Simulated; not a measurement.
## CH6AlGaGe: where a starting geometry ends

The starting geometry of this gas-phase singlet was optimised with GFN2-xTB.

```yaml
atoms:
  - { symbol: C, position_ang: [0.0806, 0.5399, 0.0765] }
  - { symbol: Al, position_ang: [-1.2171, -1.0562, 0.3475] }
  - { symbol: Ga, position_ang: [0.0037, -0.0935, 2.5148] }
  - { symbol: Ge, position_ang: [-0.3621, 0.0628, -1.8788] }
  - { symbol: H, position_ang: [-2.2326, -0.5796, 1.5381] }
  - { symbol: H, position_ang: [-0.3190, -2.2327, 0.9993] }
  - { symbol: H, position_ang: [-0.1317, 1.6151, 0.2117] }
  - { symbol: H, position_ang: [1.1791, 0.4257, 0.1010] }
  - { symbol: H, position_ang: [-2.0900, -1.2195, -0.9866] }
  - { symbol: H, position_ang: [0.2430, -1.4507, -1.5771] }
```

Q: Where would you expect an optimisation with B3LYP/6-31G* to take it?

A: A new bond forms, giving a structure with H9 bridging Ge4 and Al2, given below by its coordinates. Contacts that close: Ge4–H9 (2.33 → 1.80 Å).

The energy falls by 0.51 eV over 15 steps:

```csv
step,E − E(last) (eV)
1,0.505
3,0.189
4,0.143
6,0.037
7,0.010
9,0.001
10,0.001
12,0.000
13,0.000
15,0.000
```

Final geometry (Å):

```yaml
atoms:
  - { symbol: C, position_ang: [0.1506, 0.4027, 0.1959] }
  - { symbol: Al, position_ang: [-1.0253, -1.2126, 0.4659] }
  - { symbol: Ga, position_ang: [-0.3548, 0.5905, 2.4716] }
  - { symbol: Ge, position_ang: [-0.5459, -0.0121, -1.8294] }
  - { symbol: H, position_ang: [-1.9825, -0.6034, 1.6872] }
  - { symbol: H, position_ang: [-0.4733, -2.6583, 0.7970] }
  - { symbol: H, position_ang: [-0.1804, 1.4523, 0.2539] }
  - { symbol: H, position_ang: [1.2430, 0.3810, 0.1469] }
  - { symbol: H, position_ang: [-1.8888, -0.8922, -1.0163] }
  - { symbol: H, position_ang: [0.2115, -1.4366, -1.8264] }
```

No frequencies were run, so the end isn't proven a minimum. Run with an electronic-structure code, 49 s on 2 threads of Arm Neoverse V2, on a shared host.
